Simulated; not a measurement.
Species: As II. Configuration: [Ar] 3d10 4s2 4p2. All-electron calculation, Dirac Kohn-Sham, PBE, spin-unpolarised, spherical densities, finite nucleus; open shells fill j = l - 1/2 first; Fermi nuclear charge, rms radius 4.0968 fm. Program: a radial shooting solver on a logarithmic mesh with Libxc functionals.

Normalised radial functions P(r) = r R(r) (large component), r in bohr:

```
   r/bohr * 3p3/2, o 3d5/2 (the largest magnitude, 1.37, reaches the edge; | marks zero, & curves that meet)
    0.003                             &
 0.003937                             &
 0.005168                             &
 0.006784                             &
 0.008904                             o*
  0.01169                             o*
  0.01522                             o*
  0.01998                             o *
  0.02622                             o   *
  0.03442                             o    *
  0.04517                             |o      *
   0.0593                             |o        *
  0.07783                             | o          *
   0.1022                             |   o         *
   0.1341                             |      o     *
    0.176                             |       * o
    0.231                            *|              o
   0.3032                *            |                   o
    0.398      *                      |                      o
   0.5225  *                          |                      o
   0.6858     *                       |                    o
   0.9001             *               |               o
    1.172                     *       |          o
    1.538                          *  |     o
    2.019                            *|  o
    2.651                             *o
    3.479                             &
    4.567                             &
    5.994                             &
    7.868                             &
```

3p3/2: eigenvalue -141.59 eV, 1 radial node at r = 0.224 bohr, <r> = 0.621 bohr, 90 % of the charge inside 0.952 bohr. 3d5/2: eigenvalue -49.915 eV, 0 radial nodes, <r> = 0.679 bohr, 90 % of the charge inside 1.14 bohr.

Cost: the run behind this took 0.11 s of wall time on one thread (processor not recorded).
